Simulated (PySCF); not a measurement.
**W(SMe2)(CO)5: computed shieldings and shifts**

W(SMe2)(CO)5, C7H6O5SW, point group C1.

Bonds: W1-S2, W1-C11, W1-C13, W1-C15, W1-C17, W1-C19, S2-C3, S2-C4, C11-O12, C13-O14, C15-O16, C17-O18, C19-O20. C3 carries H5, H6, H7; C4 carries H8, H9, H10.

GIAO calculations in PySCF 2.14.0 with density-fitted response routines on the PBE0-D3(BJ)/def2-SVP structure: isolated species, scalar relativity only through the core potential, equivalent atoms averaged; basis pcSseg-1 (def2-TZVP on W).

Question: Give the isotropic shieldings (ppm) with KT2, PBE0.

Answer: 
```csv
atoms,environment,KT2,PBE0
S2,"sulfur bonded to 2 C, W",559,574
O12,oxygen bonded to C,-70.7,-85.8
O14/O16/O18/O20,oxygen bonded to C,-56.7,-75.0
C11,"carbon bonded to O, W",-15.0,-36.3
C13/C15/C17/C19,"carbon bonded to O, W",-7.8,-29.6
C3/C4,"carbon bonded to S, 3 H",149.5,152.2
H5/H6/H7/H8/H9/H10,hydrogen on a carbon bonded to S,28.91,29.05
HOMO–LUMO gap (eV),–,2.84,4.39
```

Question: And the chemical shifts, against references computed in the same way?

Answer: 
```json
{"atoms": "S2", "nucleus, reference": "³³S, CS2", "KT2": "-40", "PBE0": "-78"}
{"atoms": "O12", "nucleus, reference": "¹⁷O, H2O", "KT2": "401.4", "PBE0": "420.4"}
{"atoms": "O14/O16/O18/O20", "nucleus, reference": "¹⁷O, H2O", "KT2": "387.4", "PBE0": "409.6"}
{"atoms": "C11", "nucleus, reference": "¹³C, TMS", "KT2": "198.2", "PBE0": "220.7"}
{"atoms": "C13/C15/C17/C19", "nucleus, reference": "¹³C, TMS", "KT2": "191.1", "PBE0": "214.0"}
{"atoms": "C3/C4", "nucleus, reference": "¹³C, TMS", "KT2": "33.7", "PBE0": "32.2"}
{"atoms": "H5/H6/H7/H8/H9/H10", "nucleus, reference": "¹H, TMS", "KT2": "2.27", "PBE0": "2.22"}
```

Question: Which part of the shielding of S2 depends on the functional?

Answer: Diamagnetic: KT2 1061, PBE0 1059 ppm; paramagnetic: KT2 -503, PBE0 -485 ppm. The diamagnetic part, set mainly by inner electrons, hardly moves; the paramagnetic part goes with low-lying magnetically allowed excitations and carries the spread.

W is described by an effective core potential, so it has no shielding of its own here; spin–orbit effects on the atoms bonded to it, which can be large, are absent, and the values of these neighbours are rough. Unscaled 17O shifts of doubly bonded oxygen tend to come out too high, by tens of ppm or more. Experimental scales use liquid or dissolved standards, which lie at an offset from isolated H2O (liquid H2O: subtract about 36 ppm).

Wall times with 20 atoms in the input: KT2/pcSseg-1 W:def2-TZVP NMR shielding, 48 s; PBE0/pcSseg-1 W:def2-TZVP NMR shielding, 56 s. They ran on 2 threads of AMD EPYC 9R45. This isn't a like-for-like benchmark. The hosts were shared with other jobs, which can slow a run.
